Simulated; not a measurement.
Xe3+, configuration [Kr] 4d10 5s2 5p3 (the NIST ground configuration). All-electron calculation, Dirac Kohn-Sham, PBEsol, spin-unpolarised, spherical densities, finite nucleus; open shells fill j = l - 1/2 first; Fermi nuclear charge, rms radius 4.7859 fm. Program: a radial shooting solver on a logarithmic mesh with Libxc functionals.

Unscreened Slater integrals over Kohn-Sham orbitals (eV). Large and small components are both included.

F0(5p3/2,5p3/2): 12.056
F2(5p3/2,5p3/2): 6.5653
F0(5p3/2,5p1/2): 12.261
G2(5p3/2,5p1/2): 6.6442
F0(5p3/2,5s1/2): 12.890
G1(5p3/2,5s1/2): 8.5786
F0(5p3/2,4d5/2): 14.974
F2(5p3/2,4d5/2): 4.3239
G1(5p3/2,4d5/2): 1.3201
G3(5p3/2,4d5/2): 1.2549
F0(5p1/2,5p1/2): 12.480
F0(5p1/2,5s1/2): 13.159
G1(5p1/2,5s1/2): 8.9941
F0(5p1/2,4d5/2): 15.439
G3(5p1/2,4d5/2): 1.3999
F0(5s1/2,5s1/2): 13.999
F0(5s1/2,4d5/2): 17.016
G2(5s1/2,4d5/2): 2.1131
F0(4d5/2,4d5/2): 27.966
F2(4d5/2,4d5/2): 14.184
F4(4d5/2,4d5/2): 9.4331

Cost: the run behind this took 0.17 s (wall time) on one thread (processor not recorded).
